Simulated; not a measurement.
Ideal-gas functions of `N[SiH]1NP1` at 800 K and 1 bar, from a frequency run at PBE0-D4/def2-TZVP.

Molar mass 92.11 g/mol, point group C1 (symmetry number 1), electronic degeneracy 1, moments of inertia 45.011, 171.889, 183.887 u Å². Harmonic wavenumbers (cm⁻¹, unscaled): 167, 211, 264, 311, 372, 483, 592, 652, 712, 749, 842, 902, 917, 992, 1051, 1571, 2247, 2303, 3613, 3661, 3714.

Use S(trans) = R[1.5 ln M + 2.5 ln T − 1.1517]; rotational temperatures θ = 24.2544 K / I; S(rot) = R[ln(√π/σ · √(T³/θAθBθC)) + 1.5]; for each mode x = 1.438777 ν̃/T, S = R[x/(eˣ − 1) − ln(1 − e⁻ˣ)] and H = RT x/(eˣ − 1); 1 cm⁻¹ = 0.0119627 kJ/mol; R = 8.31446 J/(mol·K).

**Question.** By hand: the entropy, in J/(mol·K).

**Answer.** Translation 185.8. Rotation: θ = 0.5389, 0.1411, 0.1319 K, giving 119.7. Vibration, mode by mode: 18.35, 16.42, 14.59, 13.25, 11.81, 9.74, 8.18, 7.45, 6.80, 6.44, 5.62, 5.15, 5.04, 4.52, 4.16, 1.99, 0.75, 0.69, 0.09, 0.09, 0.08, in all 141.2. Electronic 0.0. Sum 446.7 J/(mol·K).

**Question.** By hand: H − E and G − E in kJ/mol, counted from the electronic energy.

**Answer.** Zero-point energy ½ × 26326 × 0.0119627 = 157.5; thermal vibration 58.9; translation, rotation and pV give 4 RT = 26.6. H − E = 243.0 kJ/mol, and G − E = 243.0 − 800 × 446.7/1000 = -114.4 kJ/mol.

Vibration gives 32 % of the entropy. The sum counts one conformer and one mirror image; others add a mixing term.

Wall-clock times of runs on this molecule (9 atoms): PBE0-D4/def2-TZVP relaxation, 45 s; PBE0-D4/def2-TZVP vibrational analysis, 2.3 min. They ran on 2 threads of Arm Neoverse V1. The hosts were shared with other jobs. The program was a development build.
